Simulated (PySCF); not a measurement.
Species: C4H11As.
Bonds: C1–C2, C2–C3, C3–As4, As4–C5. Hydrogens: H6, H7, H8 on C1; H9, H10 on C2; H11, H12 on C3; H13 on As4; H14, H15, H16 on C5.

Theory: core-valence-separated Tamm–Dancoff BHandHLYP/aug-pcX-1 (pcseg-1 on H, def2-SVPD on As) in PySCF, non-relativistic, gas phase, PBE0-D3(BJ)/def2-SVP geometry. The energies are unshifted.

(1) Give energies, oscillator strengths and core holes at the C K edge.

## Answers

(1) 
| E (eV) | f | core hole on | main final orbital |
| --- | --- | --- | --- |
| 285.19 | 0.0138 | C5 | LUMO (32 %) |
| 285.29 | 0.0083 | C1 | LUMO+2 (37 %) |
| 285.29 | 0.0359 | C3 | spread |
| 285.53 | 0.0133 | C2 | LUMO (63 %) |
| 285.63 | 0.0229 | C3 | LUMO (48 %) |
| 285.64 | 0.0353 | C5 | LUMO (30 %) |
| 285.94 | 0.0238 | C1 | spread |
| 286.07 | 0.0260 | C1 | LUMO+3 (40 %) |
| 286.09 | 0.0231 | C3 | spread |
| 286.15 | 0.0356 | C2 | LUMO+1 (30 %) |
| 286.16 | 0.0237 | C5 | LUMO+4 (36 %) |
| 286.27 | 0.0292 | C5 | LUMO+6 (31 %) |
| 286.38 | 0.0022 | C1 | LUMO (34 %) |
| 286.59 | 0.0066 | C5 | spread |
| 286.69 | 0.0070 | C3 | spread |
| 286.75 | 0.0039 | C2 | LUMO+2 (58 %) |
| 286.84 | 0.0039 | C2 | spread |
| 286.91 | 0.0063 | C1 | LUMO+1 (41 %) |
| 286.94 | 0.0010 | C3 | LUMO+3 (69 %) |

The first line with a tenth or more of the strongest one's intensity is at 285.19 eV (f = 0.014), with the hole on C5 (methyl carbon). The strongest listed is at 285.29 eV (f = 0.036; C3).

Roots within 0.03 eV whose holes lie on the same, on equivalent or on shared atoms are summed into one line, and the highest roots are left out, as the search may have cut off their partners. Final orbitals are the ground state's empty Kohn–Sham orbitals.

**Question.** What is the summed oscillator strength of the listed C K lines, and their intensity-weighted mean energy?

**Answer.** Σf = 0.322 over 19 lines from 285.19 to 286.94 eV; the weighted mean is 285.91 eV. The strongest line holds 11 % of the sum.

Only the lowest roots of each edge were sought. Relativistic effects, spin–orbit coupling among them, are left out although an element past zinc is present.

Shape of the structure used: `[CH3:1][CH2:2][CH2:3][AsH:4][CH3:5]`: C1–C2–C3–As4 -62°, C2–C3–As4–C5 -73°.

One conformer stands for the species.

Run time: the PySCF run behind this (16 atoms in its input) needed 24 s of wall time on one thread (processor not recorded).
